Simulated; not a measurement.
Reaction (ligand exchange at a Ge–O bond): `[F][GaH][O][GeH3]` + `N=C=S` → `S=C=[N][GeH3]` + `[OH][GaH][F]`

Computed with an electronic-structure code on PBE0-D4/def2-TZVP structures; ΔE is electronic, products minus reactants. CCSD(T)/CBS adds triple-zeta CCSD(T) − MP2 to the extrapolated MP2 energy (def2 sets, frozen cores). This one scheme is used for every species. DFT in def2-TZVPP. HSE06 is defined as in plane-wave codes. For Ga, Ge outer-core shells are correlated without core-valence functions, which leaves a few kJ/mol of doubt a bond. Scalar relativity is left out up to krypton. Each species was taken in one conformer, which may not be the lowest.

`[F][GaH][O][GeH3]`:

```xyz
8

F     0.124    1.578    1.782
Ga    0.601   -0.112    1.700
O     0.291   -0.829    0.123
Ge   -0.419   -0.090   -1.334
H     1.218   -0.816    2.921
H    -1.844    0.392   -1.016
H    -0.436   -1.208   -2.387
H     0.465    1.084   -1.789
```

`N=C=S`:

```xyz
4

N     0.753   -0.146   -0.321
C    -0.279    0.270    0.123
S    -1.570    0.952    0.681
H     1.096   -1.076   -0.482
```

`S=C=[N][GeH3]`:

Cartesian coordinates in Å:
```
S 1.594 -0.470 -2.946
C 0.860 -0.427 -1.555
N 0.309 -0.434 -0.504
Ge -0.538 0.218 0.981
H -1.646 1.157 0.494
H -1.098 -0.999 1.719
H 0.519 0.955 1.810
```

`[OH][GaH][F]`:

Z-matrix (Å, degrees):
```
Ga
O 1 1.771
F 1 1.746 2 111.1
H 1 1.545 2 128.8 3 180.0
H 2 0.959 1 114.5 3 -180.0
```

```csv
level,ΔE (kJ/mol),difference from CCSD(T)/CBS
PBE-D4,-9.1,5.5
BLYP-D4,-6.1,8.5
PBE0-D4,-14.1,0.5
r2SCAN0-D4,-12.9,1.7
ωB97M-V,-12.1,2.5
PBE-QIDH,-17.3,-2.7
r2SCAN0,-13.1,1.5
HSE06,-15.0,-0.4
CAM-B3LYP,-12.4,2.2
LC-ωPBE,-16.1,-1.5
HF/def2-SVP,-18.3,-3.7
CCSD(T)/def2-SVP,-6.1,8.5
CCSD(T)/def2-TZVPP,-14.0,0.6
HF/def2-QZVPP,-22.0,-7.4
HF/CBS(def2),-22.1,-7.5
CCSD/CBS(def2),-17.0,-2.4
CCSD(T)/CBS,-14.6,0
```

Largest T1 diagnostic among the species: 0.019.

From BLYP to BHLYP (50 % exact exchange), in def2-TZVPP and without D4, ΔE moves by −8.0 kJ/mol. Leaving LDA and LC-ωPBE aside and taking each functional with its dispersion term where it has one, the values spread over 11.2 kJ/mol, from PBE-QIDH to BLYP-D4.

CCSD(T)/CBS has its own doubt, a few kJ/mol and more with outer-core shells, so smaller differences from it don't rank the levels.

Wall-clock times of runs on species here (4 to 8 atoms): BLYP-D4/def2-TZVPP single point (4 runs), 0.65 to 2.3 s each; PBE0-D4/def2-TZVPP single point (4 runs), 0.95 to 3.6 s each; r2SCAN0-D4/def2-TZVPP single point (4 runs), 1.4 to 6.5 s each; wB97M-V/def2-TZVPP single point (4 runs), 3.2 to 13 s each; PBE0-D4/def2-TZVP relaxation (4 runs), 17 to 68 s each; PBE0-D4/def2-TZVP vibrational analysis (4 runs), 20 s to 2.2 min each. They ran on 2 to 4 threads of AMD EPYC 7R13 or AMD EPYC 9R45 (where recorded). Some hosts were shared, and the program was a development build.
